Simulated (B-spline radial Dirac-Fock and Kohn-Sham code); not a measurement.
## Levels of muonic ²¹⁹Rn

Nucleus: ²¹⁹Rn, Fermi distribution (skin thickness 2.3 fm), rms radius 5.6648 fm (measured, Angeli and Marinova 2013).

Level of theory: the Dirac equation of a negative muon with reduced mass in the field of a spherical finite nucleus, with the Uehling potential to all orders; nuclear polarisation, deformation, hyperfine structure, self-energy, higher-order vacuum polarisation, relativistic recoil and electron screening are left out; a B-spline atomic structure program.

| level | binding (keV) | point nucleus, no QED (keV) | vacuum polarisation (keV) | ⟨r⟩ (fm) |
| --- | --- | --- | --- | --- |
| 1s1/2 | 11190 | 23390 | 69.935 | 8.1 |
| 2s1/2 | 3880 | 6018 | 20.882 | 23.6 |
| 2p1/2 | 5253 | 6018 | 35.351 | 14.8 |
| 2p3/2 | 5051 | 5334 | 32.671 | 15.5 |
| 3s1/2 | 1916 | 2595 | 8.243 | 48.1 |
| 3p1/2 | 2341 | 2595 | 11.891 | 36.7 |
| 3p3/2 | 2289 | 2391 | 11.337 | 37.5 |
| 3d3/2 | 2396 | 2391 | 11.979 | 29.6 |
| 3d5/2 | 2345 | 2336 | 11.182 | 30.6 |

Q: By how much does the finite nuclear size lower the 1s binding energy?

A: By 12260 keV, 52.43 % of the point-nucleus value (point value plus vacuum polarisation less the binding energy). The 1s orbit has ⟨r⟩ = 8.1 fm.

Values without a named source are computed, but for edge energies of neutral atoms, which are taken from tables.
